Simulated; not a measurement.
Bk26+, 71 electrons, occupied as [Xe] 4f14 5d3. All-electron calculation, Dirac Kohn-Sham, BLYP, spin-unpolarised, spherical densities, finite nucleus; open shells fill j = l - 1/2 first; Fermi nuclear charge, rms radius 5.82 fm (estimated from 0.836 A^(1/3) + 0.57 fm). Program: a radial shooting solver on a logarithmic mesh with Libxc functionals.

Unscreened Slater integrals over Kohn-Sham orbitals (hartree). Large and small components are both included. Empty in this configuration: 5d5/2.

\begin{tabular}{lr}
integral & value \\ \hline
F0(5d3/2,5d3/2) & 1.3161 \\
F2(5d3/2,5d3/2) & 0.69805 \\
F0(5d3/2,5p3/2) & 1.3461 \\
F2(5d3/2,5p3/2) & 0.71686 \\
G1(5d3/2,5p3/2) & 0.90968 \\
G3(5d3/2,5p3/2) & 0.58216 \\
F0(5d3/2,5p1/2) & 1.4034 \\
G1(5d3/2,5p1/2) & 0.87759 \\
F0(5d3/2,5s1/2) & 1.4152 \\
G2(5d3/2,5s1/2) & 0.67305 \\
F0(5d3/2,5d5/2) & 1.3002 \\
F2(5d3/2,5d5/2) & 0.68923 \\
G2(5d3/2,5d5/2) & 0.68637 \\
G4(5d3/2,5d5/2) & 0.47542 \\
F0(5p3/2,5p3/2) & 1.3794 \\
F2(5p3/2,5p3/2) & 0.74281 \\
F0(5p3/2,5p1/2) & 1.4424 \\
G2(5p3/2,5p1/2) & 0.72347 \\
F0(5p3/2,5s1/2) & 1.4556 \\
G1(5p3/2,5s1/2) & 0.92628 \\
F0(5p3/2,5d5/2) & 1.3288 \\
F2(5p3/2,5d5/2) & 0.70533 \\
G1(5p3/2,5d5/2) & 0.89250 \\
G3(5p3/2,5d5/2) & 0.57014 \\
F0(5p1/2,5p1/2) & 1.5213 \\
F0(5p1/2,5s1/2) & 1.5374 \\
G1(5p1/2,5s1/2) & 1.0614 \\
F0(5p1/2,5d5/2) & 1.3826 \\
G3(5p1/2,5d5/2) & 0.53007 \\
F0(5s1/2,5s1/2) & 1.5544 \\
F0(5s1/2,5d5/2) & 1.3937 \\
G2(5s1/2,5d5/2) & 0.63410 \\
F0(5d5/2,5d5/2) & 1.2851 \\
F2(5d5/2,5d5/2) & 0.68217 \\
F4(5d5/2,5d5/2) & 0.47239 \\
\end{tabular}

Timing: the run behind this needed 0.15 s (wall time) on one thread (processor not recorded).
